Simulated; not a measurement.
One composition, many first guesses: SnFCl. Multiplicity 1 throughout.

Calculation: PBE/def2-TZVP with def2 ECPs, restricted.

|  | start | first stationary point | final structure | point group | ΔE (kcal/mol) |
|---|---|---|---|---|---|
| A | linear | saddle of order 2 (C∞v; linear; against the end: Cl–Sn 2.53 against 2.39 Å; F–Sn 2.04 against 1.96 Å; sorted bond angles differing by up to 82°) | same bonds, bent, 98° | Cs | 0.0 |
| B | bent 150 | minimum | same bonds, bent, 98° | Cs | 0.0 |
| C | bent 90 | minimum | same bonds, bent, 98° | Cs | 0.0 |
| D | bent 120 | minimum | same bonds, bent, 98° | Cs | 0.0 |

A symmetric start tends to keep its symmetry and may stop on a saddle point; such points were followed down their imaginary modes. ΔE is the electronic energy of the final structure above the lowest one found. Bonds are judged by distance (1.2 times the sum of covalent radii, 1.32 for bridging hydrogen, 1.5 where pieces are held stiffly; atoms across a flat four-ring of two O, N, S or halogen bridges, and doubly bridged s-block atoms, are not joined). A few starts can't show that the lowest structure is among them.
